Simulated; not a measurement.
Values are calculated unless marked as measured or tabulated.
Sg0.9+, configuration [Hg] 5f14 6p(1/2: 2, 3/2: 3.1) 6d4 7s2 (fractional occupations, a model configuration). Code: a radial shooting solver on a logarithmic mesh with Libxc functionals. Model: Dirac Kohn-Sham, LDA (Slater exchange, Perdew-Wang correlation), spin-unpolarised, spherical densities, finite nucleus; open shells fill j = l - 1/2 first; Fermi nuclear charge, rms radius 5.97 fm (estimated from 0.836 A^(1/3) + 0.57 fm).

Normalised radial functions P(r) = r R(r) (large component), r in bohr:

r	6d5/2
0.0004733	0.0000
0.0005554	0.0000
0.0006466	0.0000
0.0007588	0.0000
0.0008834	0.0000
0.001037	0.0000
0.001207	0.0000
0.001416	0.0000
0.001649	0.0000
0.001935	0.0001
0.002252	0.0001
0.002643	0.0001
0.003077	0.0002
0.003611	0.0003
0.004204	0.0005
0.004933	0.0008
0.005743	0.0012
0.00674	0.0018
0.007846	0.0027
0.009208	0.0041
0.01072	0.0061
0.01258	0.0090
0.01476	0.0133
0.01718	0.0190
0.02017	0.0273
0.02348	0.0378
0.02755	0.0522
0.03207	0.0693
0.03764	0.0905
0.04382	0.1129
0.05142	0.1363
0.05986	0.1547
0.07025	0.1643
0.08178	0.1579
0.09597	0.1285
0.1117	0.0759
0.1311	-0.0028
0.1526	-0.0894
0.1791	-0.1724
0.2085	-0.2193
0.2447	-0.2112
0.2849	-0.1384
0.3343	-0.0036
0.3923	0.1555
0.4567	0.2812
0.5359	0.3374
0.6239	0.2918
0.7322	0.1433
0.8524	-0.0628
1	-0.3004
1.164	-0.5023
1.367	-0.6561
1.591	-0.7315
1.867	-0.7370
2.173	-0.6840
2.55	-0.5860
2.969	-0.4714
3.484	-0.3467
4.056	-0.2383
4.76	-0.1454
5.542	-0.0816
6.503	-0.0389
7.571	-0.0167
8.884	-0.0058

6d5/2 (empty): eigenvalue -10.923 eV, 3 radial nodes at r = 0.130, 0.336, 0.816 bohr, <r> = 2.21 bohr, 90 % of the charge inside 3.39 bohr.

Cost: the calculation behind this took 0.21 s (wall time) on one thread (processor not recorded).
